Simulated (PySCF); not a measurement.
These 2 structures share the formula C9H6O. The calculation used PBE0-D3(BJ)/def2-SVP geometry optimisation, gas phase in PySCF 2.14.0. One conformer each; no zero-point energy, no entropy. No frequencies were run at this level. Point groups hold within 0.08 Å.

Question: Order them by energy at this level, lowest first, and give relative energies in kJ/mol.
A. `[CH:1]#[C:2][c:3]1[cH:4][cH:5][c:6]([CH:7]=[O:8])[cH:9][cH:10]1` with C5–C6–C7–O8 179°
B. `[CH:1]#[C:2][C:3](=[O:4])[c:5]1[cH:6][cH:7][cH:8][cH:9][cH:10]1` with C2–C3–C5–C6 178°

Answer: A (0.0), B (8.6).

Neighbours about 10 kJ/mol apart or less (C#Cc1ccc(C=O)cc1 and C#CC(=O)c1ccccc1) can change places with a better method, another conformer or zero-point energy.

| SMILES | E (Eh) | E rel (kJ/mol) | dipole (D) | point group | A, B, C (MHz) |
| --- | --- | --- | --- | --- | --- |
| C#Cc1ccc(C=O)cc1 | -420.93463 | 0.0 | 2.89 | Cs | 5058, 709.6, 622.3 |
| C#CC(=O)c1ccccc1 | -420.93136 | 8.6 | 3.22 | near Cs | 2938, 967.0, 727.6 |

Q: How do the relative energies change in single points at CAM-B3LYP/def2-SVPD (no added dispersion term) on the same geometries?

A: 
```json
{"SMILES": "C#Cc1ccc(C=O)cc1", "PBE0-D3(BJ)/def2-SVP (kJ/mol)": "0.0", "CAM-B3LYP/def2-SVPD (kJ/mol)": "0.0", "shift": "0.0"}
{"SMILES": "C#CC(=O)c1ccccc1", "PBE0-D3(BJ)/def2-SVP (kJ/mol)": "8.6", "CAM-B3LYP/def2-SVPD (kJ/mol)": "9.7", "shift": "+1.1"}
```

Each column counts from its own lowest isomer. The order is unchanged; the largest shift is 1.1 kJ/mol.

Q: As an exercise, what shares would exp(−E/RT) give at 298.15 K from these electronic energies alone (no entropy, no degeneracies)?

A: RT = 2.479 kJ/mol: C#Cc1ccc(C=O)cc1 97.0 %, C#CC(=O)c1ccccc1 3.0 %.

Wall-clock times with 16 atoms in the input: PBE0-D3(BJ)/def2-SVP geometry optimisation (2 runs), 76 to 78 s each; TDDFT CAM-B3LYP/def2-SVPD (2 runs), 88 s to 7.1 min each. They ran on one thread of Intel Xeon Platinum 8559C (where recorded). Each time covers all that its run computed. Some hosts were shared with other jobs.
